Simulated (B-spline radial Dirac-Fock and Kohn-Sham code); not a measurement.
# Fm⁴⁺: non-radiative channels of the 3p1/2 vacancy

System: the Fm⁴⁺ ion, configuration [Rn] 5f10.

Model: a relativistic independent-particle model: LDA orbitals of the hole state, radiative multipoles to third order, Auger rates from the Coulomb interaction with a continuum orbital, Dirac-Fock energies. Program: a B-spline atomic structure program. Kinetic energies are configuration averages from the vacuum level; the two-hole energies are estimated from single-hole states.

| transition | kinetic energy (eV) | width (meV) | share (%) |
| --- | --- | --- | --- |
| M2-M4N2 | 155.7 | 860 | 5.5 |
| M2-M3N5 | 257.0 | 334 | 2.1 |
| M2-M5N2 | 415.4 | 965 | 6.1 |
| M2-M4N3 | 536.7 | 434 | 2.8 |
| M2-M3N6 | 667.7 | 463 | 2.9 |
| M2-M3N7 | 687.4 | 355 | 2.3 |
| M2-M4N5 | 915.7 | 538 | 3.4 |
| M2-M4N6 | 1330.4 | 2680 | 17.0 |
| M2-M4N7 | 1346.7 | 4260 | 27.1 |
| M2-M4O7 | 1953.5 | 306 | 1.9 |

Coster-Kronig rates are the weakest part of this model and often come out 1.5 to 2.5 times too large. The listed channels hold 71 % of the non-radiative rate. Summed by principal shells, of 15.7 eV in all: MMN 75.6 %, MMO 11.0 %, MNN 9.0 %, MNO 2.8 %, MMP 1.0 %, MNP 0.3 %.

Values without a named source are computed, but for edge energies of neutral atoms, which are taken from tables.
